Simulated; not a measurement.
CH4F2NSi (`[CH2][Si](N)(F)F`) radical, 9 atoms. The species carries charge 0 and has multiplicity 2. All runs use 4 threads of a server CPU on a shared host. Correlated methods freeze the cores. Open-shell runs search over several starts.

(1) How many basis functions does each run have, and how long does it take? UKS BHLYP-D4/def2-TZVPP energy; UKS PBE0-D4/def2-SVP energy; UKS ωB97M-V/def2-QZVPP energy; UKS r2SCAN0-D4/def2-TZVPP energy; UKS ωB97M-V/def2-SVP energy; UKS PBE0-D4/def2-QZVPP energy; direct RPA on PBE orbitals/def2-TZVPP energy; UKS PBE0-D4/def2-TZVP relaxation (11 steps); UKS B97M-V/def2-TZVPP energy; UKS PBE0-D4/def2-TZVP frequencies; UHF-CCSD(T)/def2-TZVPP energy; UHF-CCSD(T)/def2-SVP energy. (Best estimate.)

Results:

(1) The program gave: Other jobs shared the machine, so times are rough.

```
                                level                    job  functions  wall time  peak host memory (GiB)
                 UKS PBE0-D4/def2-SVP                 energy         94     0.95 s                    0.27
              UKS BHLYP-D4/def2-TZVPP                 energy        222      2.6 s                    0.71
                 UKS ωB97M-V/def2-SVP                 energy         94        3 s                    0.46
direct RPA on PBE orbitals/def2-TZVPP                 energy        222      3.6 s                    0.58
            UKS r2SCAN0-D4/def2-TZVPP                 energy        222      3.6 s                    0.74
                UKS B97M-V/def2-TZVPP                 energy        222      4.7 s                     0.5
                 UHF-CCSD(T)/def2-SVP                 energy         94        7 s                    0.81
               UKS PBE0-D4/def2-QZVPP                 energy        418        8 s                     1.7
               UKS ωB97M-V/def2-QZVPP                 energy        418       14 s                     2.2
                UKS PBE0-D4/def2-TZVP  relaxation (11 steps)        185       25 s                    0.56
                UKS PBE0-D4/def2-TZVP            frequencies        185       77 s                    0.56
               UHF-CCSD(T)/def2-TZVPP                 energy        222      5 min                     4.8
```

Wall times of runs on this molecule (9 atoms): PBE0-D4/def2-SVP single point, 0.95 s; BHLYP-D4/def2-TZVPP single point, 2.6 s; B97M-V/def2-TZVPP single point, 4.7 s; wB97M-V/def2-TZVPP single point, 7 s; PBE0-D4/def2-TZVP relaxation, 25 s; CCSD(T)/def2-TZVPP single point, 5 min. They ran on 4 threads (processor not recorded). The program was a development build.
